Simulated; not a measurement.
Consider the redistribution: `[NH2][Zn][AlH][F]` + `CN[SiH3]` → `[F][AlH][NH][SiH3]` + `[CH3][Zn][NH2]`.

Program: an electronic-structure code. Geometries: PBE0-D4/def2-TZVP. ΔE: electronic, gas phase. CCSD(T)/CBS is the MP2 limit (def2-TZVPP, def2-QZVPP) plus CCSD(T) − MP2 in def2-TZVPP, frozen cores. Functionals use def2-TZVPP. Scalar relativity is left out up to krypton. Each species was taken in one conformer, which may not be the lowest.

| level | ΔE (kJ/mol) |
| --- | --- |
| r2SCANh-D4 | -142.6 |
| r2SCAN | -142.8 |
| PBE0 | -127.4 |
| SCS-MP2/def2-QZVPP | -152.4 |

**Question.** What does CCSD(T)/CBS give? (An estimate is asked.)

**Answer.** The calculation gave: -145.7 kJ/mol. The listed levels differ from it by 3.1, 2.9, 18.3, -6.7 kJ/mol.

Largest T1 diagnostic among the species: 0.016.

From PBE to PBE0 (25 % exact exchange), in def2-TZVPP and without D4, ΔE moves by −3.1 kJ/mol. At CCSD(T), def2-SVP lies +13.0 kJ/mol from the extrapolated value and def2-TZVPP −0.7 kJ/mol.

Wall-clock times of runs on species here: PBE0-D4/def2-TZVP vibrational analysis (4 runs), 43 s to 2.8 min each. They ran on 2 to 4 threads of Arm Neoverse V1 or Arm Neoverse V2 (where recorded). Some shared hosts; development build.
